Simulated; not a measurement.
`[OH][Mg][F]` + `C[CH](C)[AlH][NH2]` → `C[CH](C)[Mg][F]` + `[NH2][AlH][OH]`  (redistribution)

Program: an electronic-structure code. Geometries: PBE0-D4/def2-TZVP. ΔE: electronic, gas phase. CCSD(T)/CBS is the MP2 limit (def2-TZVPP, def2-QZVPP) plus CCSD(T) − MP2 in def2-TZVPP, frozen cores. This one scheme is used for every species. DFT in def2-TZVPP. B3LYP here is the variant with VWN-RPA as its local correlation; programs differ in this. For Mg outer-core shells are correlated without core-valence functions, which leaves a few kJ/mol of doubt a bond. One conformer a species, not always the lowest.

(1) Is it downhill or uphill in electronic energy at CCSD(T)/CBS, and by how much? (An estimate is asked.)

(2) What do these levels give: B3LYP-D4, r2SCANh-D4, r2SCAN0-D4, BHLYP-D4, CAM-B3LYP-D4, ωB97X-V, ωB97M-V, revPBE, CAM-B3LYP, LC-ωPBE, RPA@PBE/def2-TZVPP, CCSD(T)/def2-SVP? (Estimate.)

Largest T1 diagnostic among the species: 0.011.

Answers

(1) Computed: Downhill: ΔE = -0.03 eV.

(2) The calculation gave: B3LYP-D4 -0.04, r2SCANh-D4 0.00, r2SCAN0-D4 0.00, BHLYP-D4 -0.02, CAM-B3LYP-D4 -0.03, ωB97X-V 0.00, ωB97M-V -0.03, revPBE -0.10, CAM-B3LYP -0.07, LC-ωPBE 0.02, RPA@PBE/def2-TZVPP -0.11, CCSD(T)/def2-SVP 0.10 eV.

The D4 term adds +0.06 eV with B3LYP and +0.03 eV with PBE0; it sums over pairs of atoms, weighted by their polarisabilities, and B3LYP, whose exchange is more repulsive, gets the larger term. Leaving LDA and LC-ωPBE aside and taking each functional with its dispersion term where it has one, the values, not all of them listed here, spread over 0.08 eV, from B2PLYP to r2SCAN0-D4.

Wall-clock times of runs on species here (4 to 15 atoms): BHLYP-D4/def2-TZVPP single point (4 runs), 0.65 to 8.1 s each on 2 to 4 threads, plus one NVIDIA H100 GPU for one of the runs; PBE0-D4/def2-TZVP vibrational analysis (4 runs), 8 s to 3.3 min each on 2 to 4 threads, plus one NVIDIA H100 GPU for one of the runs. They ran on AMD EPYC 7R13 or Arm Neoverse V1 (where recorded). Some hosts and some GPUs were shared with other jobs. The program was a development build.
